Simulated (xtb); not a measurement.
C₄H₈O₂, charge +1, doublet, at a GFN2-xTB geometry (a state made from the parent by changing its charge; the spin is typed, not shown lowest). Base run: GFN1-xTB in xtb.

Geometry (Å):
```xyz
14

C      1.2484     0.5663     0.0549
C      0.9511    -0.8806     0.4497
O     -0.1583    -1.4172    -0.1926
C     -1.1056    -0.5031    -0.6377
C     -1.0938     0.8173     0.1332
O      0.1583     1.4172     0.1926
H      2.0776     0.9964     0.6276
H      1.5572     0.5571    -1.0101
H      1.7978    -1.5501     0.2615
H      0.7649    -0.8889     1.5428
H     -0.8936    -0.2630    -1.6994
H     -2.0825    -0.9986    -0.6079
H     -1.7930     1.5523    -0.2812
H     -1.4285     0.5947     1.1667
```
Charge +1, spin multiplicity 2.
All else is at xtb's defaults.
Base energy -21.63297 Eh.

Variants of this job, named by their change:

```
change                        ΔE vs base (eV)  SCF cycles
----------------------------  ---------------  ----------
base                                     0.00           8
charge = 3; multiplicity = 2            48.38           9
charge = 2; multiplicity = 3            21.63           9
charge = 0; multiplicity = 1           -14.55           9
charge = 1; multiplicity = 6            20.04          10
charge = 1; multiplicity = 4             9.62          11
charge = 2; multiplicity = 1            20.69           8
```

All states are at the same geometry, so the differences are vertical. In GFN-xTB differences between charges lack an empirical shift and aren't ionisation energies, and spin states lack spin polarisation.
